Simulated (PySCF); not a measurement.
Intended: C$_{2}$H$_{11}$NSi$_{2}$ (SMILES C[SiH](C)[SiH2]N), singlet, at a GFN2-xTB geometry, CAMB3LYP/6-31G run with PySCF.

The PySCF input:
```python
from pyscf import gto, scf, dft

mol = gto.M(
    atom='''
Si   -0.92974175    0.05816317   -0.43589198
C    -1.08707330   -1.82083631   -0.74397001
C    -1.87899546    0.43323903    1.17898075
Si    1.29327105    0.73419404   -0.31726643
N     2.27536966   -0.02512438    0.89124077
H    -1.67405703    0.72554856   -1.52494723
H    -2.12570941   -2.13274165   -0.81121926
H    -0.60029054   -2.10607226   -1.67229414
H    -0.62653567   -2.39674350    0.05508967
H    -1.86861775    1.49684881    1.39951868
H    -1.43806839   -0.07970858    2.03026053
H    -2.91854646    0.12326159    1.11661364
H     2.02986371    0.45025997   -1.55491999
H     1.42864345    2.15934372    0.00784702
H     2.49007172   -1.00409675    0.78942242
H     2.08266115    0.17255329    1.86009643
''',
    basis='6-31g',
    verbose=4,
)

mf = dft.RKS(mol)
mf.xc = 'camb3lyp'
mf.omega = 0
mf.kernel()
```

What the program printed (banner, timings and long lists left out):

```
PySCF version 2.14.0

[INPUT] verbose = 4
[INPUT] num. atoms = 16
[INPUT] num. electrons = 58
[INPUT] charge = 0
[INPUT] spin (= nelec alpha-beta = 2S) = 0
[INPUT] symmetry False subgroup None
[INPUT] Mole.unit = angstrom
[INPUT] Symbol           X                Y                Z      unit          X                Y                Z       unit  Magmom
[...]
nuclear repulsion = 295.228732094338
number of shells = 51
number of NR pGTOs = 202
number of NR cGTOs = 75
basis = 6-31g
ecp = {}

******** <class 'pyscf.dft.rks.RKS'> ********
method = RKS
initial guess = minao
damping factor = 0
level_shift factor = 0
DIIS = <class 'pyscf.scf.diis.CDIIS'>
diis_start_cycle = 1
diis_space = 8
diis_damp = 0
SCF conv_tol = 1e-09
SCF conv_tol_grad = None
SCF max_cycles = 50
direct_scf = True
direct_scf_tol = 1e-13
XC library pyscf.dft.libxc version 7.1.2
    S. Lehtola, C. Steigemann, M. J. T. Oliveira, and M. A. L. Marques,  SoftwareX 7, 1–5 (2018)
XC functionals = camb3lyp
    T. Yanai, D. P. Tew, and N. C. Handy,  Chem. Phys. Lett. 393, 51 (2004)
radial grids:
    Treutler-Ahlrichs [JCP 102, 346 (1995); DOI:10.1063/1.469408] (M4) radial grids

becke partition: Becke, JCP 88, 2547 (1988); DOI:10.1063/1.454033
pruning grids: <function nwchem_prune>
grids dens level: 3
symmetrized grids: False
atomic radii adjust function: <function treutler_atomic_radii_adjust>
small_rho_cutoff = 0
Set gradient conv threshold to 3.16228e-05
Initial guess from minao.
tot grids = 188392
init E= -740.267717225478
[...]
cycle= 1 E= -740.20955879304  delta_E= 0.0582  |g|= 0.751  |ddm|= 3.44
[...]
cycle= 2 E= -740.281981465764  delta_E= -0.0724  |g|= 0.537  |ddm|=  1.1
[...]
cycle= 3 E= -740.353054919151  delta_E= -0.0711  |g|= 0.0442  |ddm|= 0.503
[...]
cycle= 4 E= -740.353550684893  delta_E= -0.000496  |g|= 0.0187  |ddm|= 0.0659
[...]
cycle= 5 E= -740.353650553672  delta_E= -9.99e-05  |g|= 0.00137  |ddm|= 0.0208
[...]
cycle= 6 E= -740.353651747303  delta_E= -1.19e-06  |g|= 0.000368  |ddm|= 0.00374
[...]
cycle= 7 E= -740.353651848884  delta_E= -1.02e-07  |g|= 9.24e-05  |ddm|= 0.00112
[...]
cycle= 8 E= -740.353651855996  delta_E= -7.11e-09  |g|= 1.43e-05  |ddm|= 0.000309
[...]
cycle= 9 E= -740.353651856161  delta_E= -1.65e-10  |g|= 2.5e-06  |ddm|= 5.15e-05
[...]
Extra cycle  E= -740.353651856175  delta_E= -1.43e-11  |g|= 9.08e-07  |ddm|= 6.63e-06
converged SCF energy = -740.353651856175
```

Question: Find the mistake and give the fix.

Answer: mf.omega = 0 was set on a range-separated functional. The run ends without an error, but with the wrong result: -740.35365 Eh against -716.38287 Eh for the correct input (-23.97 Eh). Mend: drop the line.
```diff
 mf.xc = 'camb3lyp'
-mf.omega = 0
 mf.kernel()
```
